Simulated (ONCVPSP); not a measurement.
**ytterbium (Yb): ONCV pseudisation with PBEsol, scalar-relativistic reference atom.**

ONCVPSP 4.0.1 was run on this input:

```
# ATOM AND REFERENCE CONFIGURATION
# atsym  z   nc   nv     iexc    psfile
  Yb 70.00    9    4  -116133      upf
#
#   n    l    f
    1    0    2.00
    2    0    2.00
    2    1    6.00
    3    0    2.00
    3    1    6.00
    3    2   10.00
    4    0    2.00
    4    1    6.00
    4    2   10.00
    4    3   14.00
    5    0    2.00
    5    1    6.00
    6    0    2.00
#
# PSEUDOPOTENTIAL AND OPTIMIZATION
# lmax
    3
#
#   l,   rc,      ep,       ncon, nbas, qcut
    0    1.95    0.00    4    8    6.10
    1    2.10    0.00    5    8    6.40
    2    1.85    0.37    4    9    4.50
    3    0.75    0.00    4    9   21.10
#
# LOCAL POTENTIAL
# lloc, lpopt,  rc(5),   dvloc0
    4    3    0.70    0.00
#
# VANDERBILT-KLEINMAN-BYLANDER PROJECTORs
# l, nproj, debl
    0    2    2.60
    1    2    1.90
    2    2    3.90
    3    1    3.10
#
# MODEL CORE CHARGE
# icmod, fcfact, rcfact
    0    0.00    0.00
#
# LOG DERIVATIVE ANALYSIS
# epsh1, epsh2, depsh
   -4.00    5.00    0.02
#
# OUTPUT GRID
# rlmax, drl
    6.00    0.01
#
# TEST CONFIGURATIONS
# ncnf
    4
# nvcnf
#   n    l    f
    4
    4    3   14.00
    5    0    2.00
    5    1    6.00
    6    0    1.00
#
    4
    4    3   14.00
    5    0    2.00
    5    1    6.00
    6    0    0.00
#
    4
    4    3   13.00
    5    0    2.00
    5    1    6.00
    6    0    0.00
#
    4
    4    3   14.00
    5    0    2.00
    5    1    5.00
    6    0    2.00
#
```

Command:

```bash
oncvpsp.x < Yb.dat > Yb.out
```

Resulting log (shortened: citation, most of the input echo, consistency checks and plot data are left out):

```
ONCVPSP  (Optimized Norm-Conservinng Vanderbilt PSeudopotential)
scalar-relativistic version 4.0.1

LXC   Exchange
LXC     Perdew, Burke & Ernzerhof SOL (GGA)
LXC   Correlation
LXC     Perdew, Burke & Ernzerhof SOL (GGA)

sratom123: lschfb convergence ERROR n,l,iter=   4   3   2
```

The run stopped because the all-electron bound-state solver failed for one shell.

The run took about 0.03 s on one core of a shared server CPU.
